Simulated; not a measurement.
One composition, many first guesses: C2H6OSi2, drawn as C1=C[SiH2][SiH2]O1. Multiplicity 1 throughout.

Atoms are numbered as in this geometry, which each start damages in one way:

```xyz
11

C     -0.0232     1.5653    -0.3325
C     -1.0916     0.7866    -0.1314
Si    -0.7811    -0.9868     0.2360
Si     1.3770    -0.6769     0.0986
O      1.2628     1.0169    -0.2583
H     -0.1485     2.6171    -0.5524
H     -2.0962     1.1847    -0.1829
H     -1.2126    -1.3398     1.5963
H     -1.2930    -1.8570    -0.8327
H      2.0432    -0.8972     1.3905
H      1.9631    -1.4129    -1.0311
```
Charge 0, spin multiplicity 1.

Method: B3LYP (VWN5)/def2-TZVP, restricted as run.

|  | start | first stationary point | final structure | point group | ΔE (kcal/mol) |
|---|---|---|---|---|---|
| A | bond Si3-H8 stretched by 0.9 A | minimum | same bonds | Cs | 0.0 |
| B | positions of C2 and O5 exchanged | first-order saddle (Cs; mode on H; against the end: another conformation, C–Si–Si–O torsions 0° against 66°) | C#C[SiH2][SiH2]O | C1 | 17.7 |
| C | bond C1-H6 stretched by 1.4 A | minimum | same bonds | Cs | 0.0 |
| D | all coordinates scaled by 0.85 | minimum | same bonds | Cs | 0.0 |
| E | all coordinates scaled by 1.40 | minimum | same bonds | Cs | 0.0 |

A symmetric start tends to keep its symmetry and may stop on a saddle point; such points were followed down their imaginary modes. ΔE is the electronic energy of the final structure above the lowest one found. Bonds are judged by distance (1.2 times the sum of covalent radii, 1.32 for bridging hydrogen, 1.5 where pieces are held stiffly; atoms across a flat four-ring of two O, N, S or halogen bridges, and doubly bridged s-block atoms, are not joined). An optimiser finds the nearest stationary point, so a lower structure may exist.
